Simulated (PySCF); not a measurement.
Someone meant to run PBE0/3-21G (PySCF) on ClSn, charge +1, singlet, at a GFN2-xTB geometry (such geometries of metal compounds can be far from the true shape) (all electrons, no relativity).

Input for PySCF:
```python
from pyscf import gto, scf, dft

mol = gto.Mole()
mol.atom = '''
    Sn   -0.00000000   -0.00000000   -0.58286497
    Cl    0.00000000    0.00000000    1.71430873
'''
mol.basis = '3-21g'
mol.charge = 1
mol.verbose = 4
mol.build()

mf = dft.RKS(mol)
mf.xc = 'pbe0'
mf.max_cycle = 3
mf.kernel()
```

The log (banner, timings and long lists left out):

```
number of NR pGTOs = 108
number of NR cGTOs = 44
basis = 3-21g
ecp = {}

******** <class 'pyscf.dft.rks.RKS'> ********
method = RKS
initial guess = minao
damping factor = 0
level_shift factor = 0
DIIS = <class 'pyscf.scf.diis.CDIIS'>
diis_start_cycle = 1
diis_space = 8
diis_damp = 0
SCF conv_tol = 1e-09
SCF conv_tol_grad = None
SCF max_cycles = 3
direct_scf = True
direct_scf_tol = 1e-13
XC library pyscf.dft.libxc version 7.1.2
    S. Lehtola, C. Steigemann, M. J. T. Oliveira, and M. A. L. Marques,  SoftwareX 7, 1–5 (2018)
XC functionals = pbe0
    C. Adamo and V. Barone,  J. Chem. Phys. 110, 6158 (1999)
    M. Ernzerhof and G. E. Scuseria,  J. Chem. Phys. 110, 5029 (1999)
radial grids:
    Treutler-Ahlrichs [JCP 102, 346 (1995); DOI:10.1063/1.469408] (M4) radial grids

becke partition: Becke, JCP 88, 2547 (1988); DOI:10.1063/1.454033
pruning grids: <function nwchem_prune>
grids dens level: 3
symmetrized grids: False
atomic radii adjust function: <function treutler_atomic_radii_adjust>
small_rho_cutoff = 0
Set gradient conv threshold to 3.16228e-05
Initial guess from minao.
tot grids = 40840
init E= -6443.14635926923
  HOMO = -0.350642266859351  LUMO = -0.147720614458672  gap/eV = 5.52178
cycle= 1 E= -6455.98616111281  delta_E= -12.8  |g|= 0.282  |ddm|= 1.55
  HOMO = -0.493981802592098  LUMO = -0.365019776659523  gap/eV = 3.50924
cycle= 2 E= -6455.74076931044  delta_E= 0.245  |g|= 0.907  |ddm|= 1.64
  HOMO = -0.55367291399764  LUMO = -0.352224894114503  gap/eV = 5.48168
cycle= 3 E= -6456.03060328519  delta_E= -0.29  |g|= 0.0401  |ddm|= 1.03
SCF not converged.
SCF energy = -6456.03060328519
```

Find the mistake and give the fix.

max_cycle is too small for the SCF. The run doesn't converge: `SCF not converged.`. Mend: leave the default of 50.
```diff
 mf.xc = 'pbe0'
-mf.max_cycle = 3
 mf.kernel()
```
The mended run converges to -6456.03129 Eh.
